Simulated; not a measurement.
The cluster B₂C₄: single points at one geometry.

```yaml
crystal:
  periodic: [false, false, false]
  atoms:
    - {symbol: B, position_ang: [3.329687, 0.459458, -0.221815]}
    - {symbol: B, position_ang: [-3.316839, -0.440835, -0.389045]}
    - {symbol: C, position_ang: [1.913681, 0.059852, 0.212342]}
    - {symbol: C, position_ang: [-0.673860, -0.031297, 0.120452]}
    - {symbol: C, position_ang: [0.668165, 0.023048, 0.150323]}
    - {symbol: C, position_ang: [-1.920833, -0.070225, 0.127752]}
basis:
  gaussian: {orbitals: def2-TZVP, initial_orbitals: start.molden}
hamiltonian: {xc: {name: BHLYP}, dispersion: d4}
scf: {omitted_lower_state_checks: [starts]}
output: {orbitals: {seedname: orbitals}}
```

The file start.molden holds the orbitals of an earlier run on this structure, at another level or in another basis.

```sh
$ dft run in.yaml --threads 4 --pin off --events-out ev --progress --plain --max-ram 3916MiB
```

Output, abridged:

```
Functional definition: BHLYP
1302 factors; their error is unknown
mean field evaluation 1: about -5488.5032 eV, gradient 6.6e0 eV
mean field evaluation 2: about -5488.6205 eV, gradient 1.5e-1 eV
mean field evaluation 4: about -5488.6606 eV, gradient 2.4e-3 eV
mean field -5488.66064647 eV, -201.7045584099 hartree, gradient 1.5e-5 eV, S^2 0.000000; 0 other end points of the search recorded, 0 dependent functions left out
reference -5488.66083200 eV, -201.7045652282 hartree; 17, 17 occupied and 169, 169 virtual orbitals, 1302 factors
Total energy: -5488.84624872 eV, -201.7113791668 hartree
Checks for a lower state left out: starts
```

Hardware: 4 threads of Arm Neoverse V2 on a shared host. Wall time 1.8 s.

As the first input, with `hamiltonian: {xc: pbe0, dispersion: d4}` (abridged; 2 s):

```
Functional definition: PBE0
mean field -5484.48823717 eV, -201.5512251963 hartree, gradient 1.4e-5 eV, S^2 0.000000
Total energy: -5484.61623967 eV, -201.5559292016 hartree
Checks for a lower state left out: starts
```

First input, but with `hamiltonian: {xc: {name: revPBE}, dispersion: d4}` (abridged; 1 s):

```
Functional definition: revPBE
mean field -5490.84822239 eV, -201.7849503424 hartree, gradient 1.8e-5 eV, S^2 0.000000
Total energy: -5491.31192497 eV, -201.8019910978 hartree
Checks for a lower state left out: starts
```

As the first input, with `hamiltonian: {xc: pbe, dispersion: d4}`, `output: {forces: true, orbitals: {seedname: orbitals}}` (abridged; 1.2 s):

```
Functional definition: PBE
mean field -5484.50985014 eV, -201.5520194584 hartree, gradient 1.1e-5 eV, S^2 0.000000
Total energy: -5484.66095791 eV, -201.5575725664 hartree
Atom 0 force    -0.175331    -0.015928     0.009616 eV/Å
Atom 1 force     0.174838     0.015116     0.017962 eV/Å
Atom 2 force     0.005936    -0.016432     0.028681 eV/Å
Atom 3 force     0.115149     0.001472    -0.040405 eV/Å
Atom 4 force    -0.113318     0.001130    -0.045180 eV/Å
Atom 5 force    -0.007274     0.014642     0.029326 eV/Å
Dipole moment:    -0.006034    -0.008736     0.286401 e Å
Checks for a lower state left out: starts
```

The first input with `hamiltonian: {xc: r2scan, dispersion: d4}` (abridged; 2.2 s):

```
Functional definition: r2SCAN
mean field -5488.36394913 eV, -201.6936549837 hartree, gradient 2.3e-5 eV, S^2 0.000000
Total energy: -5488.40169824 eV, -201.6950422379 hartree
Checks for a lower state left out: starts
```

The first input with `gaussian: {orbitals: def2-TZVPP, initial_orbitals: start.molden}`, `correlation: {method: ccsd_t}` and without the key `hamiltonian` (abridged; 29 s):

```
Functional definition: HF
mean field evaluation 16: about -5448.1012 eV, gradient 1.5e1 eV
mean field evaluation 32: about -5446.9355 eV, gradient 1.6e1 eV
mean field -5457.60526910 eV, -200.5632943417 hartree, gradient 3.6e-6 eV, S^2 0.000000; unrestricted orbitals would lower it
6 core orbitals not correlated: weight in the atoms' cores, before any rotation towards them, 1.000 or more for the frozen orbitals, at most 0.000 for the correlated occupied ones
second order -19.54657934 eV of doubles, -0.00000000 eV of singles
cycle   1  -19.04577618 eV  change    5.0e-1 eV  update   1.6e-1
cycle   2  -19.93759192 eV  change   -8.9e-1 eV  update   6.8e-2
cycle   3  -20.23661249 eV  change   -3.0e-1 eV  update   3.6e-2
cycle   4  -20.24755426 eV  change   -1.1e-2 eV  update   1.4e-2
cycle   5  -20.25426259 eV  change   -6.7e-3 eV  update   6.3e-3
cycle   6  -20.25759624 eV  change   -3.3e-3 eV  update   2.6e-3
cycle   7  -20.25719247 eV  change    4.0e-4 eV  update   1.7e-3
cycle   8  -20.25660297 eV  change    5.9e-4 eV  update   1.0e-3
cycle   9  -20.25674162 eV  change   -1.4e-4 eV  update   6.6e-4
cycle  10  -20.25683968 eV  change   -9.8e-5 eV  update   2.7e-4
cycle  11  -20.25659274 eV  change    2.5e-4 eV  update   1.2e-4
cycle  12  -20.25674093 eV  change   -1.5e-4 eV  update   6.2e-5
cycle  13  -20.25669620 eV  change    4.5e-5 eV  update   2.6e-5
cycle  14  -20.25671466 eV  change   -1.8e-5 eV  update   1.5e-5
cycle  15  -20.25672992 eV  change   -1.5e-5 eV  update   7.1e-6
perturbative correction -1.34664805 eV, -0.0494884031 hartree
Total energy: -5479.20864707 eV, -201.3572038389 hartree
Checks for a lower state left out: starts
```

Geometry: r2SCAN-D4/def2-SVP.

Correlated methods freeze 6 core orbitals. The restricted singlet is unstable towards broken spin symmetry in Hartree–Fock (as tested in another run); at BHLYP-D4/def2-TZVP, PBE0-D4/def2-TZVP, revPBE-D4/def2-TZVP, PBE-D4/def2-TZVP and others this wasn't settled. At CCSD(T)/def2-TZVPP the restricted singlet (for correlated methods, its reference) is unstable: a solution with broken spin symmetry lies lower. Another isomer (singlet) lies 0.84 eV lower at PBE0-D4/def2-TZVP; other spin states weren't run for this one.
